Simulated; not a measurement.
Species: neutral uranium. Configuration: [Rn] 5f3 6d1 7s2.

Calculated with a radial shooting solver on a logarithmic mesh with Libxc functionals: scalar-relativistic Kohn-Sham, PBEsol, spin-unpolarised, spherical densities, finite nucleus; Fermi nuclear charge, rms radius 5.8571 fm.

Energy parts (hartree):
part                       energy
total                 -27954.5829
kinetic                32825.2200
electron-nucleus      -70724.7592
Hartree                10409.8042
exchange-correlation    -464.8479

Orbitals (lengths in bohr, moments of r in powers of bohr):
1s: occ. 2; eigenvalue (hartree) -4258.601; <r> 0.01366; <r^4> 1.962e-07; <r^2> 0.0002621
2s: occ. 2; eigenvalue (hartree) -796.3812; <r> 0.05735; <r^4> 0.00002687; <r^2> 0.003915
2p: occ. 6; eigenvalue (hartree) -662.2580; <r> 0.05341; <r^4> 0.00002442; <r^2> 0.003497
3s: occ. 2; eigenvalue (hartree) -201.0849; <r> 0.1479; <r^4> 0.0009479; <r^2> 0.02507
3p: occ. 6; eigenvalue (hartree) -163.8274; <r> 0.1521; <r^4> 0.001129; <r^2> 0.02686
3d: occ. 10; eigenvalue (hartree) -131.3564; <r> 0.1384; <r^4> 0.0008715; <r^2> 0.02237
4s: occ. 2; eigenvalue (hartree) -51.22530; <r> 0.3204; <r^4> 0.01918; <r^2> 0.1158
4p: occ. 6; eigenvalue (hartree) -39.04557; <r> 0.3450; <r^4> 0.02662; <r^2> 0.1351
4d: occ. 10; eigenvalue (hartree) -26.74471; <r> 0.3581; <r^4> 0.03349; <r^2> 0.1475
4f: occ. 14; eigenvalue (hartree) -13.70288; <r> 0.3546; <r^4> 0.03874; <r^2> 0.1473
5s: occ. 2; eigenvalue (hartree) -11.38303; <r> 0.6673; <r^4> 0.3469; <r^2> 0.4975
5p: occ. 6; eigenvalue (hartree) -7.61333; <r> 0.7512; <r^4> 0.5728; <r^2> 0.6332
5d: occ. 10; eigenvalue (hartree) -3.63684; <r> 0.8833; <r^4> 1.189; <r^2> 0.8860
5f: occ. 3; eigenvalue (hartree) -0.12415; <r> 1.498; <r^4> 21.45; <r^2> 2.855
6s: occ. 2; eigenvalue (hartree) -1.75736; <r> 1.472; <r^4> 8.404; <r^2> 2.419
6p: occ. 6; eigenvalue (hartree) -0.85517; <r> 1.820; <r^4> 20.99; <r^2> 3.731
6d: occ. 1; eigenvalue (hartree) -0.08653; <r> 3.273; <r^4> 329.9; <r^2> 12.87
7s: occ. 2; eigenvalue (hartree) -0.15655; <r> 4.047; <r^4> 530.4; <r^2> 18.51
7p: occ. 0; eigenvalue (hartree) -0.04148; <r> 6.039; <r^4> 2989; <r^2> 42.00

The highest occupied level is 6d at -2.354 eV. The electron density at the nucleus is 6.757e+06 e/bohr^3 (large components only). The density falls to 0.001 e/bohr^3 at r = 5.37 bohr. For comparison, the ionisation energy in NIST's Atomic Spectra Database is 6.194 eV (measured). In exact Kohn-Sham theory the highest level is minus the ionisation energy, but local and semilocal functionals leave it too shallow, through self-interaction and a potential that decays too fast; potentials with the right tail come closer.

Beside tabulated values, note that spin-unpolarised runs miss the spin-polarisation part of the exchange energy of open shells, and scalar-relativistic runs lack spin-orbit coupling.

Time and hardware: the calculation behind this took 0.27 s of wall time on one thread (processor not recorded).
